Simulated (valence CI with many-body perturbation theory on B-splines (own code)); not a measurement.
Md⁸⁸⁺: what the settings do

Computed by configuration interaction combined with many-body perturbation theory (CI+MBPT): three valence electrons over a frozen Dirac-Fock core [Ne], a basis of 6 s, 6 p, 5 d, 3 f, 1 g functions for each j, with the one-electron correlation potential Σ1, the two-electron term Σ2, the three-electron term Σ3, Breit, model QED; selected CI, second order for the rest, scaled by the run's own slope (own B-spline code, finite nucleus).

The last digits are not significant, and no measured levels were compared; by estimate large intervals hold to a few tenths of a per cent, small ones and those within an open d or f shell to about a per cent.

The reference run has the lowest level (3s^2 3p1/2) J=1/2 and an ionisation energy of 14785.3 eV. Its largest variational space holds 2876 state functions.

Levels are named by their leading jj configuration (3d3/2^4 stands for four electrons in 3d with j = 3/2), which in mixed levels can hold well under half, so a name can repeat and another be missing. Letters in brackets count levels of one name in rising energy.

Changed runs:
A. Breit term on → off; factor on the speed of light 1 → 10; QED terms on → off
B. Breit term on → off; shift of the energy in Σ1 (hartree) 0 → -138.017
C. three-electron term on → off
D. Davidson tolerance 2e-05 → 0.03 (bad on purpose)

Excitation energies of the reference run in cm⁻¹, and shifts in cm⁻¹:

```csv
Level,Reference,A,B,C,D
(3s 3p1/2^2) J=1/2,2305910,-1013397,-116704,-171,0
(3s^2 3p3/2) J=3/2,13800900,-13710375,+151230,+40,0
(3s 3p1/2 3p3/2) J=3/2 [a],15707400,-14378582,+41413,-311,0
(3s 3p1/2 3p3/2) J=5/2,15936800,-14561014,+58804,-194,+0.1
(3s 3p1/2 3p3/2) J=3/2 [b],16111200,-14417309,+79900,-70,0
(3s 3p1/2 3p3/2) J=1/2,16302300,,+39158,-12,0
(3s^2 3d3/2) J=3/2,16696800,,+125834,+481,0
(3s 3p1/2 3d3/2) J=3/2 [a],18206500,,+32009,-24,0
(3s 3p1/2 3d3/2) J=5/2,18454900,,+64416,+179,0
(3p1/2^2 3p3/2) J=3/2,18467300,,-25047,-124,0
(3s 3p1/2 3d3/2) J=1/2,18807600,,+41281,+432,0
(3s 3p1/2 3d3/2) J=3/2 [b],18980500,,+20032,+552,0
Ionisation energy (eV),14785.3,-2150.6,+33.2,+0.11,0
```

A blank means that the level has no clear partner in that run.

Cost: 4 timed runs behind this needed 7.7 to 9.5 s of wall time each, on one thread of Intel Xeon Platinum 8488C (Sapphire Rapids). The hosts were shared, so the times are rough.
